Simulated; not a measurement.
The numbers below are computed, except where a source is named.
Ionisation ladder of thallium, from Tl66+ to Tl80+. Each ion is in the ground configuration listed by NIST, and IE = E(next ion) - E(this ion), with E = 0 for the bare nucleus. Level of theory: scalar-relativistic Kohn-Sham, BLYP, spin-polarised, spherical densities, finite nucleus; open shells are filled with parallel spins first (spin-orbit coupling, left out, can overturn this in heavy ions); Fermi nuclear charge, rms radius 5.4759 fm (a radial shooting solver on a logarithmic mesh with Libxc functionals).

| species | configuration | E (hartree) | IE, Delta-SCF (eV) | -e(HOMO) (eV) | HOMO | <r> HOMO (bohr) | IE, NIST (eV) | kind | error (eV) |
|---|---|---|---|---|---|---|---|---|---|
| Tl66+ | [Ne] 3s2 3p3 | -15046.5963 | 7749.0 | 7683.7 | 3p up | 0.163 | 7570 | theory | +179.0 |
| Tl67+ | [Ne] 3s2 3p2 | -14761.8246 | 7886.9 | 7821.9 | 3p up | 0.163 | 8260 | theory | -373.1 |
| Tl68+ | [Ne] 3s2 3p1 | -14471.9847 | 8022.5 | 7958.8 | 3p up | 0.162 | 8420 | theory | -397.5 |
| Tl69+ | [Ne] 3s2 | -14177.1627 | 8759.1 | 8700.9 | 3s | 0.163 | 8730 | theory | +29.1 |
| Tl70+ | [Ne] 3s1 | -13855.2725 | 8909.8 | 8850.1 | 3s up | 0.163 | 8880 | theory | +29.8 |
| Tl71+ | [Ne] | -13527.8419 | 19682.0 | 19507.2 | 2p | 0.0612 | 19070 | theory | +612.0 |
| Tl72+ | [He] 2s2 2p5 | -12804.5403 | 20049 | 19875.9 | 2p down | 0.0608 | 19440 | theory | +609.5 |
| Tl73+ | [He] 2s2 2p4 | -12067.7349 | 20410 | 20240 | 2p down | 0.0605 | 19840 | theory | +570.3 |
| Tl74+ | [He] 2s2 2p3 | -11317.6691 | 20898 | 20716 | 2p up | 0.0601 | 20210 | theory | +687.6 |
| Tl75+ | [He] 2s2 2p2 | -10549.6982 | 21275 | 21095 | 2p up | 0.0598 | 22780 | theory | -1504.6 |
| Tl76+ | [He] 2s2 2p1 | -9767.8417 | 21646 | 21469 | 2p up | 0.0595 | 23250 | theory | -1604.0 |
| Tl77+ | [He] 2s2 | -8972.3671 | 23918 | 23778 | 2s | 0.0661 | 23850 | theory | +67.8 |
| Tl78+ | [He] 2s1 | -8093.4041 | 24296 | 24152 | 2s up | 0.0659 | 24234.1 | theory | +61.8 |
| Tl79+ | [He] | -7200.5473 | 97168 | 96584 | 1s | 0.0162 | 96783.2 | theory | +384.9 |
| Tl80+ | 1s1 | -3629.6870 | 98769 | 98179 | 1s up | 0.0161 | 98592.1 | theory | +176.7 |

Reference values: NIST Atomic Spectra Database (exp. = measured, semi-emp. = semi-empirical, theory = theoretical value adopted there). The ionisation energy per charge of the ion left behind rises most, in proportion, at Tl79+ ([He]), from 307.54 to 1214.6 eV. Open shells are spherical and high-spin; term and fine-structure splittings are not resolved. Spin-orbit splitting is averaged out at the scalar-relativistic level.

Cost: 15 timed runs behind this took 0.04 to 0.17 s of wall time each (median 0.11 s), on one thread (processor not recorded).
